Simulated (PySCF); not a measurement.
Si(F)(OH)(OMe)(NH2) (CH6FNO2Si), SMILES CO[Si](N)(O)F. Heavy atoms are numbered as in [CH3:1][O:2][Si:3]([NH2:4])([OH:5])[F:6]. Hydrogens are named by the atom that carries them.

Geometry optimised at PBE0-D3(BJ)/def2-SVP. This is a generated structure with no PubChem entry under its InChIKey; it may be hypothetical. One conformer was computed; it need not be the lowest.

The numbers are results of PBE/def2-TZVP in PySCF, not measurements.

Atomic charges (e), one atom of each kind:

| atom | IAO | Mulliken | meta-Löwdin |
|---|---|---|---|
| C1 (CH3) | -0.21 | -0.20 | -0.13 |
| O2 | -0.63 | -0.30 | -0.60 |
| Si3 | 1.66 | 0.69 | 1.51 |
| N4 (NH2) | -0.87 | -0.58 | -0.75 |
| O5 (OH) | -0.78 | -0.47 | -0.73 |
| F6 | -0.53 | -0.29 | -0.50 |
| H on C1 | 0.13 | 0.12 | 0.11 |
| H on N4 | 0.29 | 0.24 | 0.25 |
| H on O5 | 0.38 | 0.32 | 0.36 |

Give the Mayer and Wiberg (Löwdin basis) orders of the bonds. (An estimate is asked for; the answer gives what the named calculation found.)


```
bond    Mayer  Wiberg
------  -----  ------
C1–O2    0.98    1.54
O2–Si3   1.20    1.53
Si3–N4   1.22    1.53
Si3–O5   1.28    1.69
Si3–F6   1.14    1.68
```
